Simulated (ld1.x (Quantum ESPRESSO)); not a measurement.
## neptunium, PAW: configuration errors across variants

```
Element                 : Np (Z = 93)
Generator               : ld1.x (Quantum ESPRESSO) 7.5
Type                    : PAW
Functional              : revPBE
Relativity              : fully relativistic
Frozen core             : [Xe] 4f14
Valence charge          : 25
Reference configuration : 5d10 5f4 6s2 6p6 6d1 7s1 7p0 (charge +1)
Partial waves           : 6s (bound): rcut 1.85, rcutus 2.15 bohr; 7s (bound): rcut 1.85, rcutus 2.15 bohr; 6p (bound): rcut 2.25, rcutus 2.50 bohr; 7p (bound, empty): rcut 2.25, rcutus 2.50 bohr; 5d (bound): rcut 1.10, rcutus 1.20 bohr; 6d (bound): rcut 1.10, rcutus 1.20 bohr; 5f (bound): rcut 1.60, rcutus 1.80 bohr; 5f channel at 1.5 Ry: rcut 1.60, rcutus 1.80 bohr
Local potential         : all-electron potential smoothed inside 2.05 bohr (lloc = -1)
Core correction         : Bessel-smoothed model core inside 0.60 bohr
Augmentation charge     : PSQ, inside the norm-conserving radii
```

Open shells are filled in proportion to 2j + 1 (rel_dist='average').

All-electron excitation energies from the reference (eV): (1) 5d10 5f4 6s2 6p6 6d1 7s2 7p0 -6.747; (2) 5d10 5f4 6s2 6p6 6d1 7s0 7p0 12.119; (3) 5d10 5f4 6s2 6p6 6d0 7s0 7p0 30.344; (4) 5d10 5f4 6s2 6p6 6d1 7s1 7p1 -3.561; (5) 5d10 5f4 6s2 6p6 6d2 7s1 7p0 -4.661; (6) 5d10 5f5 6s2 6p6 6d0 7s2 7p0 -7.579; (7) 5d10 5f5 6s2 6p6 6d0 7s1 7p0 -1.386.

2 further variants failed, have other tests or too few solved ones, and are left out.

Errors AE − PS in meV (a dash: test not solved or not reliable):

```csv
change,(1),(2),(3),(4),(5),(6),(7),bound ghosts
base,+0.1,0.0,-17,+0.1,-1.4,+5.6,+5.8,not determined
"all radii but the core radius scaled by about 0.78 (s 1.66, p 1.94, d 0.94, f 1.40 bohr, rcut 1.44/1.74/0.86/1.24); local potential all-electron potential smoothed inside 1.60 bohr (lloc = -1)",–,–,–,–,–,–,–,not determined
"all radii but the core radius scaled by about 0.81 (s 1.74, p 2.02, d 0.98, f 1.46 bohr, rcut 1.50/1.82/0.88/1.30); local potential all-electron potential smoothed inside 1.66 bohr (lloc = -1)",+0.3,+0.6,+0.8,+0.1,0.0,+14,+17,not determined
"all radii but the core radius scaled by about 0.90 (s 1.92, p 2.24, d 1.08, f 1.62 bohr, rcut 1.66/2.02/0.98/1.44); local potential all-electron potential smoothed inside 1.84 bohr (lloc = -1)",0.0,-1.3,-10,+0.1,-0.4,+139,+148,not determined
"all radii but the core radius scaled by about 1.04 (s 2.24, p 2.60, d 1.24, f 1.88 bohr, rcut 1.92/2.34/1.14/1.66); local potential all-electron potential smoothed inside 2.14 bohr (lloc = -1)",–,–,–,–,–,–,–,not determined
"all radii but the core radius scaled by about 1.24 (s 2.66, p 3.10, d 1.48, f 2.22 bohr, rcut 2.28/2.78/1.36/1.98); local potential all-electron potential smoothed inside 2.54 bohr (lloc = -1)",+0.5,+0.9,+21,–,–,–,–,not determined
"all radii but the core radius scaled by about 1.30 (s 2.78, p 3.24, d 1.56, f 2.34 bohr, rcut 2.40/2.92/1.42/2.08); local potential all-electron potential smoothed inside 2.66 bohr (lloc = -1)",+6.3,+5.0,+16,+0.4,+1.8,–,–,not determined
```

(1) Give the same row for: all radii but the core radius scaled by about 1.17 (s 2.52, p 2.92, d 1.40, f 2.10 bohr, rcut 2.16/2.64/1.28/1.88); local potential all-electron potential smoothed inside 2.40 bohr (lloc = -1).

## Answers

(1) +0.5, +0.4, +12, +1.3, -0.4, –, –; bound ghosts: not determined.

Time and hardware: 8 timed runs behind this took 3.8 to 10 s of wall time each (median 5.6 s), on one thread (processor not recorded).
